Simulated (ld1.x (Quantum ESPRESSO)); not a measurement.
**Pu (Z = 94) PAW: all-electron and pseudo phase curves**

```json
{"Element": "Pu (Z = 94)", "Generator": "ld1.x (Quantum ESPRESSO) 7.5", "Type": "PAW", "Functional": "PBE", "Relativity": "scalar-relativistic", "Frozen core": "[Xe] 4f14 5d10", "Valence charge": "16", "Reference configuration": "5f6 6s2 6p6 6d0 7s0 7p0 (charge +2)", "Partial waves": "6s (bound): rcut 2.10, rcutus 2.35 bohr; 7s (bound, empty): rcut 2.10, rcutus 2.35 bohr; 6p (bound): rcut 2.65, rcutus 3.10 bohr; 7p (bound, empty): rcut 2.65, rcutus 3.10 bohr; 6d (bound, empty): rcut 2.90, rcutus 3.85 bohr; 6d channel at 3.95 Ry: rcut 2.90, rcutus 3.85 bohr; 5f (bound): rcut 1.50, rcutus 1.90 bohr; 5f channel at -0.55 Ry: rcut 1.50, rcutus 1.90 bohr", "Local potential": "all-electron potential smoothed inside 1.45 bohr (lloc = -1)", "Core correction": "a·sin(br)/r model core, default radius (ld1.x builds one for every PAW set, though the input has nlcc=.false.)", "Augmentation charge": "BESSEL, radius 1.55 bohr"}
```

The phase is arctan(r·u′/u) with u = r·R(r), unwrapped; energies in Ry, scanned from -7 to 5 Ry. A pole is an energy at which the radial function vanishes at the test radius. The pseudo phase is shifted by a multiple of π to meet the all-electron one at the reference energy, and phase errors are pseudo minus all-electron; the curves can meet again beyond the range given. Levels narrower than the energy grid can be missing from the lists of poles.

Question: For each channel, where are the poles, and over which energies does the pseudopotential scatter like the atom?

Answer:

| channel | radius (bohr) | reference energy (Ry) | poles, all-electron | poles, pseudo | unbroken range about the reference energy with phases within 0.05 rad | phase error 1 Ry above the reference energy (rad) |
| --- | --- | --- | --- | --- | --- | --- |
| s | 4.21 | -1.07 | -0.56, 2.92 | -0.56, 2.95 | below 4.8 | +0.000 |
| p | 4.21 | -0.71 | -2.61, 0.34, 4.17 | -2.61, 1.56 | -0.8 to -0.6 | +0.203 |
| d | 4.21 | -0.97 | -0.78, 1.82 | -0.78, 1.57, 4.31 | below -0.2 | -0.174 |
| f | 4.21 | -1.12 | -1.10, 0.97, 4.09 | -1.10, 0.97, 4.10 | the whole range | -0.000 |

Note: ghost state, extra bound levels that the all-electron valence spectrum of the same l lacks: s at -129.8 eV (p not tested). A true bound ghost makes a file unfit for plane-wave use. Its overlap operator is not positive definite in a basis up to 400 Ry (lowest eigenvalue p -0.44), so the file is unfit for use: the generalised eigenproblem breaks down once the basis is large enough, and its test numbers describe a broken file.

Phases in the f channel:

```csv
E (Ry),all-electron,pseudo
-7.00,1.478,1.478
-6.74,1.476,1.476
-6.48,1.474,1.474
-6.22,1.472,1.472
-5.96,1.470,1.470
-5.70,1.467,1.467
-5.44,1.464,1.464
-5.18,1.462,1.462
-4.92,1.458,1.458
-4.66,1.455,1.455
-4.40,1.451,1.451
-4.14,1.447,1.447
-3.88,1.443,1.443
-3.62,1.438,1.438
-3.36,1.432,1.432
-3.10,1.425,1.425
-2.84,1.417,1.417
-2.58,1.408,1.408
-2.32,1.397,1.397
-2.06,1.383,1.383
-1.80,1.366,1.366
-1.54,1.340,1.340
-1.28,1.288,1.288
-1.02,-1.795,-1.795
-0.76,-1.898,-1.898
-0.50,-2.025,-2.025
-0.24,-2.345,-2.345
0.02,-3.447,-3.448
0.28,-4.307,-4.308
0.54,-4.553,-4.553
0.80,-4.663,-4.663
1.06,-4.734,-4.734
1.32,-4.795,-4.795
1.58,-4.863,-4.863
1.84,-4.968,-4.968
2.10,-5.221,-5.220
2.36,-6.342,-6.334
2.62,-7.394,-7.391
2.88,-7.628,-7.627
3.14,-7.722,-7.721
3.40,-7.774,-7.773
3.66,-7.810,-7.809
3.92,-7.838,-7.837
4.18,-7.862,-7.861
4.44,-7.885,-7.883
4.70,-7.909,-7.907
4.96,-7.937,-7.934
```

The phases are scanned on a grid, which can step over a narrow ghost, so a range of agreement may be shorter than given.

Run time: the run behind this took 3.4 s (wall time) on one thread (processor not recorded).
